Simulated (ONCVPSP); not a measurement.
## Scattering properties, ONCV potential for Ce (Z = 58)

```
Element                 : cerium (Ce)
Generator               : ONCVPSP 4.0.1
Type                    : optimised norm-conserving Vanderbilt (ONCV)
Functional              : PBE
Relativity              : fully relativistic
Frozen core             : [Kr] 4d10
Valence charge          : 12
Reference configuration : 5s2 5p6 5d2 6s2
Partial waves           : 5s+6s: rc 2.90 bohr, ncon 4, nbas 7, qcut 4.8 1/bohr, 2 projectors; 5p: rc 2.55 bohr, ncon 3, nbas 7, qcut 5.1 1/bohr, 2 projectors, debl 1.4 Ha; 5d: rc 2.45 bohr, ncon 3, nbas 7, qcut 4.2 1/bohr, local; f scattering state at 0.24 Ha: rc 3.00 bohr, ncon 4, nbas 8, qcut 4.3 1/bohr, 2 projectors, debl 0.7 Ha
Local potential         : the d channel
Core correction         : polynomial model core, fcfact 0.25
```

Open shells are filled in proportion to 2j + 1.

In the f channel the program set the typed energies aside and used -0.413, 0.287 Ha (j = l + 1/2; the other j can differ).

The phase is arctan(r·R′/R) of the radial function R(r), unwrapped; energies in Ha, scanned from -3 to 5 Ha. A pole is an energy at which the radial function vanishes at the test radius. The pseudo phase is shifted by a multiple of π to meet the all-electron one at the reference energy, and phase errors are pseudo minus all-electron; the curves can meet again beyond the range given. Levels narrower than the energy grid can be missing from the lists of poles.

```
channel  radius (bohr)  reference energy (Ha)  poles, all-electron      poles, pseudo  unbroken range about the reference energy with phases within 0.05 rad  phase error 1 Ha above the reference energy (rad)
      s           2.95                  -0.15          -1.57, 1.42  -1.57, 0.88, 2.37                                                              below 0.6                                             -0.101
   p3/2           2.58                  -0.91          -0.64, 3.31        -0.64, 3.11                                                              below 3.8                                             -0.000
   p1/2           2.58                  -1.02          -0.80, 3.09        -0.80, 2.95                                                              below 3.8                                             -0.000
   d5/2           2.49                  -0.15                 0.67         0.64, 4.49                                                              below 1.5                                             -0.012
   d3/2           2.49                  -0.16           0.64, 4.99         0.64, 4.49                                                              below 1.7                                             -0.001
   f7/2           3.05                  -0.41    -0.40, 1.45, 4.19        -0.40, 1.55                                                              below 1.7                                             +0.003
   f5/2           3.05                  -0.41    -0.41, 1.44, 4.18        -0.41, 1.54                                                              below 1.7                                             +0.004
```

Phases in the p3/2 channel:

| E (Ha) | all-electron | pseudo |
| --- | --- | --- |
| -2.98 | 1.348 | 1.348 |
| -2.76 | 1.332 | 1.332 |
| -2.54 | 1.313 | 1.312 |
| -2.32 | 1.287 | 1.286 |
| -2.10 | 1.251 | 1.251 |
| -1.88 | 1.197 | 1.197 |
| -1.66 | 1.104 | 1.103 |
| -1.44 | 0.891 | 0.890 |
| -1.22 | 0.124 | 0.123 |
| -1.00 | -1.107 | -1.107 |
| -0.78 | -1.470 | -1.470 |
| -0.56 | -1.615 | -1.615 |
| -0.34 | -1.706 | -1.706 |
| -0.12 | -1.786 | -1.786 |
| 0.10 | -1.875 | -1.876 |
| 0.32 | -2.000 | -2.000 |
| 0.54 | -2.212 | -2.212 |
| 0.76 | -2.645 | -2.646 |
| 0.98 | -3.402 | -3.407 |
| 1.20 | -3.987 | -3.994 |
| 1.42 | -4.265 | -4.272 |
| 1.64 | -4.409 | -4.415 |
| 1.86 | -4.495 | -4.502 |
| 2.08 | -4.553 | -4.561 |
| 2.30 | -4.596 | -4.605 |
| 2.52 | -4.629 | -4.639 |
| 2.74 | -4.656 | -4.669 |
| 2.96 | -4.679 | -4.695 |
| 3.18 | -4.700 | -4.721 |
| 3.40 | -4.720 | -4.747 |
| 3.62 | -4.739 | -4.776 |
| 3.84 | -4.758 | -4.813 |
| 4.06 | -4.779 | -4.864 |
| 4.28 | -4.803 | -4.949 |
| 4.50 | -4.830 | -5.143 |
| 4.72 | -4.865 | -5.900 |
| 4.94 | -4.912 | -7.210 |

The ONCVPSP run behind this took 14 s of wall time on one thread (processor not recorded).
